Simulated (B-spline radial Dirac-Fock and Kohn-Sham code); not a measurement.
The computed values come from a radial atomic solver: Dirac-Fock (average of configuration) total-energy differences with a finite nucleus, the Breit interaction including its frequency dependence, and self-energy and vacuum-polarisation corrections. Free atoms and ions in their tabulated ground configurations, energies from the vacuum level.

Q: Order these levels by binding energy, lowest first.
A. Ta²⁺ 3p1/2
B. Lr 3d5/2
C. Tc⁺ 2s
D. Cd 2s
E. P³⁺ 1s
F. Ta⁶⁺ 3d3/2

A: F (1892.7 eV), E (2197.5 eV), A (2495.5 eV), C (3069.3 eV), D (4032.3 eV), B (4886.9 eV).
